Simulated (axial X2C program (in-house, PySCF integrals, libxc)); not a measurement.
## Spin–orbit effects down a group: molecules with N, PBE0

Calculated with an in-house relativistic program for diatomic molecules, spin-free (one-electron X2C) or two-component (2c: spin–orbit coupling with atomic mean-field Coulomb and Gaunt terms, which also bring small scalar terms), in Dyall basis sets with cores contracted in-house; open shells are unrestricted.

Basis sets: Fr dyall-cv3z, H dyall-v3z, K dyall-cv3z, N dyall-av3z, Na dyall-cv3z, Rb dyall-cv3z.

| molecule | spin-free state | Re (Å) | ωe (cm⁻¹) | De (eV) | 2c state | Re 2c (Å) | ωe 2c (cm⁻¹) | De 2c (eV) |
| --- | --- | --- | --- | --- | --- | --- | --- | --- |
| NH | M_S = 1, Λ = 0 | 1.038 | 3312.9 | 3.69 | Ω = 1 | 1.038 | 3312.8 | 3.69 |
| NaN | M_S = 1, Λ = 0 | 2.237 | 391.5 | 1.09 | Ω = 1 | 2.237 | 391.5 | 1.09 |
| KN | M_S = 1, Λ = 0 | 2.534 | 310.8 | 1.09 | Ω = 1 | 2.534 | 310.8 | 1.09 |
| RbN | M_S = 1, Λ = 0 | 2.643 | 276.7 | 1.07 | Ω = 1 | 2.642 | 276.8 | 1.07 |
| FrN | M_S = 1, Λ = 0 | 2.789 | 258.4 | 1.06 | Ω = 1 | 2.777 | 261.6 | 1.07 |

Problem. Work out the shifts from the spin-free to the two-component result.

Solution. 

```tsv
molecule	2c state	ΔRe (Å)	Δωe (cm⁻¹)	ΔDe (eV)
NH	Ω = 1	0.000	-0.1	0.00
NaN	Ω = 1	0.000	0.0	0.00
KN	Ω = 1	0.000	0.0	0.00
RbN	Ω = 1	-0.001	0.1	0.00
FrN	Ω = 1	-0.012	3.2	0.01
```

Shifts of one unit in the last digit are rounding.

Each entry is the lowest single determinant of a limited PBE0 search at one distance. De goes to single-determinant-based atoms at the same level (for ions the charge split of lowest energy) and is withheld (n/a) where an atom does not fit its ground term or J level. Main or longest-lived isotopes. One determinant is a doubtful description, or other states lie close, for NH, NaN, KN, RbN, FrN; these need not be ground states, and all values refer to the states named. Some open-shell Ω = 0 determinants are out of reach, so the Ω given for NH, NaN, KN, RbN, FrN need not be the lowest component. With several unpaired electrons the Ω given is that of one determinant, not necessarily of the lowest component.

Run times: 10 timed runs behind this (inputs of 2 atoms) took 1.1 to 14 s of wall time each (median 4.8 s), on one thread of various Arm Neoverse and Intel Xeon processors. The hosts were shared with other jobs, which can slow a run.
